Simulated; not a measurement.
Question: The curium ion Cm3+, [Rn] 5f7. Calculated with a radial shooting solver on a logarithmic mesh with Libxc functionals: non-relativistic Kohn-Sham, r2SCAN, spin-polarised, spherical densities, point nucleus; meta-GGA in the generalised Kohn-Sham scheme. Every spin shell is full or empty, so the densities are truly spherical. Functionals are evaluated on that one density, not self-consistently. Rank these exchange functionals by their error against the exact value of the orbitals, and give that value: LDA, PBE, WC, G96, APBE, Tao-Mo, TASK, MVS.

Answer: Exact: -462.004 hartree. From best to worst, with 100 (|E| - |E exact|)/|E exact| (equal figures are ties): MVS +0.04, APBE +0.19, PBE -0.35, G96 +0.46, WC -0.59, Tao-Mo -0.84, TASK -1.70, LDA -3.52.

Time and hardware: the calculation behind this took 0.43 s (wall time) on one thread (processor not recorded).
